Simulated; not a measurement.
The numbers below are computed, except where a source is named.
Species: Gd. Configuration: [Xe] 4f7 5d1.25 6s1.75 (fractional occupations, a model configuration). Level of theory: Dirac Kohn-Sham, LDA (Slater exchange, Perdew-Wang correlation), spin-unpolarised, spherical densities, finite nucleus; open shells fill j = l - 1/2 first; Fermi nuclear charge, rms radius 5.1569 fm (a radial shooting solver on a logarithmic mesh with Libxc functionals).

X-ray form factor f0, the Fourier transform of the density (f0(0) = 64):

| sin(theta)/lambda (1/angstrom) | f0 (electrons) |
|---|---|
| 0.05 | 62.629 |
| 0.1 | 59.524 |
| 0.15 | 56.021 |
| 0.2 | 52.537 |
| 0.25 | 49.136 |
| 0.3 | 45.894 |
| 0.4 | 40.148 |
| 0.5 | 35.434 |
| 0.6 | 31.519 |
| 0.8 | 25.359 |
| 1 | 21.008 |
| 1.25 | 17.526 |
| 1.5 | 15.238 |
| 2 | 11.618 |

Cost: the run behind this needed 0.15 s on one thread (processor not recorded).
